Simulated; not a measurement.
Charge is removed step by step from the 6s1/2 level of Fm3+, starting from [Rn] 5f11. Calculated with a radial shooting solver on a logarithmic mesh with Libxc functionals: Dirac Kohn-Sham, LDA (Slater exchange, Perdew-Wang correlation), spin-unpolarised, spherical densities, point nucleus; open shells fill j = l - 1/2 first.

removed (e)  E - E(0) (eV)  eigenvalue (eV)  E minus straight line (eV)
0                    0.000          -89.312                       0.000
0.125               11.282          -91.196                      -0.838
0.25                22.800          -93.093                      -1.439
0.375               34.555          -95.002                      -1.802
0.5                 46.551          -96.923                      -1.927
0.625               58.787          -98.856                      -1.810
0.75                71.265          -100.80                      -1.451
0.875               83.987          -102.75                      -0.848
1                   96.954          -104.72                       0.000

Removing the whole electron costs 96.954 eV by Delta-SCF, against 89.312 eV from minus the eigenvalue at the starting occupation. Slater's transition state (half an electron removed) gives 96.923 eV. Integrating minus the eigenvalue over the occupation (Janak's theorem) gives 96.954 eV. The mean slope of the eigenvalue, de/dn, is 15.4 eV per electron.

Time and hardware: 9 timed runs behind this took 0.19 to 0.22 s of wall time each (median 0.2 s), on one thread (processor not recorded).
